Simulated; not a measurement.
Born–Oppenheimer molecular dynamics of CH7AlBN (11 atoms, charge 0, multiplicity 1). It starts at the highest image of a converged band. Of that band: Neighbouring images differ by up to 2.4 eV, so the band resolves the path poorly. A vibrational analysis at the climbing image gives one clearly imaginary mode, 1071i cm⁻¹: a first-order saddle point.

Level of theory: RKS BLYP-D4/STO-3G.

| Property | Result |
| --- | --- |
| ensemble | NVE (velocity Verlet) |
| time step | 0.5 fs |
| steps asked | 200 |
| starting velocities drawn for | 100 K |
| seed | 6780 |

First frame:

```xyz
11
Properties=species:S:1:pos:R:3
C -0.888 1.802 0.058
N -0.742 0.266 -0.118
B 0.582 -0.285 0.190
Al 0.844 -2.218 -0.462
H -1.143 2.196 -0.953
H 0.024 2.317 0.438
H -1.750 2.009 0.731
H -0.346 -0.629 1.036
H 1.474 0.405 0.546
H -0.090 -3.357 -0.110
H 2.036 -2.505 -1.357
```

Problem. How far do the bonds stretch over the last three quarters of this one trajectory? (Pairs bonded in most of those frames.)

Solution. 
```json
{"bond": "C1–N2", "mean (Å)": "1.552", "spread (Å)": "0.026", "shortest": "1.49", "longest": "1.59"}
{"bond": "C1–H5", "mean (Å)": "1.116", "spread (Å)": "0.011", "shortest": "1.10", "longest": "1.13"}
{"bond": "C1–H6", "mean (Å)": "1.118", "spread (Å)": "0.015", "shortest": "1.09", "longest": "1.14"}
{"bond": "C1–H7", "mean (Å)": "1.117", "spread (Å)": "0.012", "shortest": "1.10", "longest": "1.14"}
{"bond": "N2–B3", "mean (Å)": "1.379", "spread (Å)": "0.030", "shortest": "1.32", "longest": "1.44"}
{"bond": "B3–Al4", "mean (Å)": "2.286", "spread (Å)": "0.155", "shortest": "2.03", "longest": "2.49"}
{"bond": "B3–H8", "mean (Å)": "1.344", "spread (Å)": "0.103", "shortest": "1.20", "longest": "1.58"}
{"bond": "B3–H9", "mean (Å)": "1.178", "spread (Å)": "0.010", "shortest": "1.16", "longest": "1.20"}
{"bond": "Al4–H8", "mean (Å)": "1.756", "spread (Å)": "0.123", "shortest": "1.56", "longest": "2.00"}
{"bond": "Al4–H10", "mean (Å)": "1.508", "spread (Å)": "0.003", "shortest": "1.50", "longest": "1.52"}
{"bond": "Al4–H11", "mean (Å)": "1.511", "spread (Å)": "0.006", "shortest": "1.50", "longest": "1.52"}
```

Mean temperature of the second half: 1033 K. The conserved energy stayed within 0.077 meV per atom of its start (net change -0.077 meV per atom), so the integration is sound. The system heated up, since it started high on the potential surface and ran downhill. A run of 0.1 ps of so small a system gives no equilibrium averages. The orbitals stay closed-shell, which can raise the energy where a bond breaks towards radicals; this wasn't checked here. Limits of this set-up: minimal basis.

Time of the run: 3.3 min on 1 thread of AMD EPYC 9R14 (Zen 4), on a shared host, peak memory 0.19 GiB.
